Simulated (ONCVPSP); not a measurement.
# Logarithmic derivatives: americium (Am), ONCV

```json
{
 "Element": "americium",
 "Generator": "ONCVPSP 4.0.1",
 "Type": "optimised norm-conserving Vanderbilt (ONCV)",
 "Functional": "LDA (Perdew-Wang 92)",
 "Relativity": "scalar-relativistic",
 "Frozen core": "[Xe] 4f14 5d10 5f6",
 "Valence charge": "11",
 "Reference configuration": "6s2 6p6 6d1 7s2",
 "Partial waves": "6s+7s: rc 2.40 bohr, ncon 4, nbas 9, qcut 4.2 1/bohr, 2 projectors; 6p: rc 2.50 bohr, ncon 4, nbas 9, qcut 6.4 1/bohr, 2 projectors, debl 2.8 Ha; 6d: rc 3.30 bohr, ncon 4, nbas 9, qcut 5.7 1/bohr, 2 projectors, debl 2 Ha",
 "Local potential": "polynomial inside 2.25 bohr (lpopt 5, dvloc0 3 Ha)",
 "Core correction": "Teter function, fcfact 4.25, rcfact 1.3"
}
```

The phase is arctan(r·R′/R) of the radial function R(r), unwrapped; energies in Ha, scanned from -3 to 5 Ha. A pole is an energy at which the radial function vanishes at the test radius. The pseudo phase is shifted by a multiple of π to meet the all-electron one at the reference energy, and phase errors are pseudo minus all-electron; the curves can meet again beyond the range given. Levels narrower than the energy grid can be missing from the lists of poles.

Q: For each channel, where are the poles, and over which energies does the pseudopotential scatter like the atom?

A:

```
channel  radius (bohr)  reference energy (Ha)  poles, all-electron  poles, pseudo  unbroken range about the reference energy with phases within 0.05 rad  phase error 1 Ha above the reference energy (rad)
      s           2.44                  -0.17          -1.87, 2.71    -1.87, 2.59                                                              below 3.6                                             -0.003
      p           2.54                  -0.94          -0.65, 3.56    -0.65, 3.57                                                        the whole range                                             +0.000
      d           3.35                  -0.08           0.21, 2.43     0.21, 2.43                                                              below 3.6                                             -0.005
```

Phases in the d channel:

| E (Ha) | all-electron | pseudo |
| --- | --- | --- |
| -2.98 | 1.429 | 1.429 |
| -2.76 | 1.422 | 1.422 |
| -2.54 | 1.415 | 1.415 |
| -2.32 | 1.406 | 1.406 |
| -2.10 | 1.395 | 1.395 |
| -1.88 | 1.383 | 1.383 |
| -1.66 | 1.367 | 1.367 |
| -1.44 | 1.346 | 1.346 |
| -1.22 | 1.319 | 1.319 |
| -1.00 | 1.278 | 1.278 |
| -0.78 | 1.211 | 1.211 |
| -0.56 | 1.074 | 1.074 |
| -0.34 | 0.614 | 0.613 |
| -0.12 | -0.928 | -0.928 |
| 0.10 | -1.464 | -1.464 |
| 0.32 | -1.648 | -1.648 |
| 0.54 | -1.797 | -1.797 |
| 0.76 | -2.044 | -2.045 |
| 0.98 | -2.862 | -2.869 |
| 1.20 | -4.067 | -4.069 |
| 1.42 | -4.409 | -4.410 |
| 1.64 | -4.538 | -4.539 |
| 1.86 | -4.609 | -4.609 |
| 2.08 | -4.656 | -4.656 |
| 2.30 | -4.693 | -4.693 |
| 2.52 | -4.725 | -4.725 |
| 2.74 | -4.756 | -4.757 |
| 2.96 | -4.792 | -4.794 |
| 3.18 | -4.838 | -4.842 |
| 3.40 | -4.912 | -4.923 |
| 3.62 | -5.070 | -5.111 |
| 3.84 | -5.668 | -5.964 |
| 4.06 | -7.153 | -7.317 |
| 4.28 | -7.547 | -7.599 |
| 4.50 | -7.669 | -7.698 |
| 4.72 | -7.730 | -7.750 |
| 4.94 | -7.767 | -7.784 |

The ONCVPSP run behind this took 4.4 s (wall time) on one thread (processor not recorded).
